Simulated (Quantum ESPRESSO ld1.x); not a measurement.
Q: The aim is neutral lawrencium in [Rn] 5f14 7s2 7p1. What will ld1.x (Quantum ESPRESSO 7.5) do with this input?

```
 &input
    zed=103.0,
    iswitch=1,
    rel=1,
    lsd=1,
    dft='SLA-VWN',
    config='[Rn] 5f14 7s2 7p1',
    atom='Lr',
    prefix='ld1',
    max_out_wfc=37,
    file_charge='ld1.rho',
 /
```

A: Harmless. atom and zed name the same element, and the result equals that of the sound run.

Output (excerpt):

```
     Program LD1 v.7.5 starts

     --------------------------- All-electron run ----------------------------

     scalar relativistic calculation

     atomic number is103.00
     dft =SLA-VWN   lsd =1 sic =0 latt =0  beta=0.20 tr2=1.0E-14
     Exchange-correlation= SLA-VWN
                           (   1   2   0   0   0   0   0)
     mesh =2155 r(mesh) =  99.21319 a.u. xmin = -8.00 dx = 0.00800
     1 Ry =  13.60569312 eV, c = 137.03599908

     n l     nl                  e(Ry)          e(Ha)          e(eV)
     1 0     1S 1( 1.00)    -11336.5002     -5668.2501   -154240.9427
     2 0     2S 1( 1.00)     -2218.2974     -1109.1487    -30181.4741
     2 1     2P 1( 3.00)     -1751.0716      -875.5358    -23824.5427
     3 0     3S 1( 1.00)      -579.4689      -289.7345     -7884.0762
     3 1     3P 1( 3.00)      -453.2074      -226.6037     -6166.2006
     4 0     4S 1( 1.00)      -157.0019       -78.5010     -2136.1202
     4 1     4P 1( 3.00)      -116.0481       -58.0240     -1578.9146
     3 2     3D 1( 5.00)      -363.7786      -181.8893     -4949.4601
     5 0     5S 1( 1.00)       -36.9361       -18.4680      -502.5408
     5 1     5P 1( 3.00)       -23.6511       -11.8255      -321.7895
     4 2     4D 1( 5.00)       -81.9884       -40.9942     -1115.5085
     6 0     6S 1( 1.00)        -5.4369        -2.7185       -73.9731
     5 2     5D 1( 5.00)       -11.7999        -5.9000      -160.5463
     4 3     4F 1( 7.00)       -48.1886       -24.0943      -655.6398
     6 1     6P 1( 3.00)        -2.3959        -1.1979       -32.5974
     5 3     5F 1( 7.00)        -1.0616        -0.5308       -14.4433
     7 0     7S 1( 1.00)        -0.5086        -0.2543        -6.9195
     7 1     7P 1( 1.00)        -0.1575        -0.0788        -2.1429
     1 0     1S 2( 1.00)    -11336.5000     -5668.2500   -154240.9400
     2 0     2S 2( 1.00)     -2218.2973     -1109.1487    -30181.4725
     2 1     2P 2( 3.00)     -1751.0714      -875.5357    -23824.5405
     3 0     3S 2( 1.00)      -579.4688      -289.7344     -7884.0749
     3 1     3P 2( 3.00)      -453.2073      -226.6036     -6166.1993
     4 0     4S 2( 1.00)      -157.0018       -78.5009     -2136.1180
     4 1     4P 2( 3.00)      -116.0479       -58.0240     -1578.9122
     3 2     3D 2( 5.00)      -363.7785      -181.8893     -4949.4588
     5 0     5S 2( 1.00)       -36.9358       -18.4679      -502.5370
     5 1     5P 2( 3.00)       -23.6508       -11.8254      -321.7858
     4 2     4D 2( 5.00)       -81.9882       -40.9941     -1115.5061
     6 0     6S 2( 1.00)        -5.4356        -2.7178       -73.9550
     5 2     5D 2( 5.00)       -11.7995        -5.8998      -160.5409
     4 3     4F 2( 7.00)       -48.1885       -24.0942      -655.6376
     6 1     6P 2( 3.00)        -2.3939        -1.1969       -32.5706
     5 3     5F 2( 7.00)        -1.0606        -0.5303       -14.4296
     7 0     7S 2( 1.00)        -0.4858        -0.2429        -6.6101
     7 1     7P 2( 0.00)        -0.1280        -0.0640        -1.7417

     final scf error:  4.3E-15 reached in  33 iterations

     Etot =  -75062.391596 Ry,  -37531.195798 Ha,-1021275.865133 eV
     Total magnetization:    1.00 Bohr mag.

     Ekin =   94017.271826 Ry,   47008.635913 Ha, 1279170.148723 eV
     Encl = -195371.382742 Ry,  -97685.691371 Ha,-2658163.078609 eV
     Eh   =   27421.589637 Ry,   13710.794819 Ha,  373089.733548 eV
     Exc  =   -1129.870316 Ry,    -564.935158 Ha,  -15372.668795 eV
```

Run on one thread of a shared host, so times are rough (Intel(R) Xeon(R) Processor @ 2.60GHz): 0.9 s of CPU time, 1.9 s wall, 33 iterations on 2155 mesh points, peak memory 30 MiB.
